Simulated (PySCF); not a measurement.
Molecule: SMILES N1[SiH2]N[SiH](C)N[SiH2]1, CH₁₁N₃Si₃.

Bonds (- single, = double, # triple, : aromatic): C1-Si2, Si2-N3, N3-Si4, Si4-N5, N5-Si6, Si6-N7, N7-Si2. C1 carries H8, H9, H10; Si2 carries H11; N3 carries H12; Si4 carries H13, H14; N5 carries H15; Si6 carries H16, H17; N7 carries H18. H13, H17 are cis to C1 on the ring; H14, H16 are trans to C1 on the ring.

Frames of a GFN2-xTB Langevin trajectory at 400 K; GIAO PBE0/pcSseg-1 shieldings in PySCF 2.14, gas phase, non-relativistic; equivalent atoms averaged within each frame.

References, each an isolated molecule treated in the same way: $^{13}$C (186.93 ppm), $^{29}$Si (349.16 ppm), $^{1}$H (31.72 ppm) vs TMS; $^{15}$N (267.73 ppm) against NH3. The references are static minima.

Question: How do the shifts (ppm) fluctuate along the trajectory?

Answer: 
```csv
time (fs),C1,Si2,Si4/Si6,N3/N7,N5,H11,H13/H17,H14/H16,H15,H8/H9/H10
250,7.4,-14.1,-34.5,40.7,27.9,6.93,6.18,5.87,1.17,0.28
425,-5.7,-18.1,-30.8,25.1,22.2,5.71,5.28,5.93,-0.48,-0.43
625,9.2,-24.9,-40.4,33.2,21.6,4.60,6.17,5.05,-1.13,1.25
800,14.4,-19.3,-37.3,44.3,29.4,5.22,5.15,4.68,1.94,0.51
1000,4.7,-15.4,-28.2,26.0,14.4,4.81,5.29,6.06,-1.93,0.30
mean of frames,6.0,-18.4,-34.2,33.9,23.1,5.45,5.61,5.52,-0.09,0.38
standard deviation,7.5,4.2,4.9,8.6,5.9,0.93,0.51,0.62,1.61,0.60
```

5 frames give an uncertainty of the mean of about the standard deviation over 2.2 at best, since frames this close in time may not be independent; classical motion lacks zero-point vibration, and the reference would need the same averaging.

Run times: 5 timed runs behind this (PBE0/pcSseg-1 NMR shielding; inputs of 18 atoms) took 61 to 68 s of wall time each (median 66 s), on one thread of Intel Xeon at 2.7 GHz. The hosts were shared with other jobs.
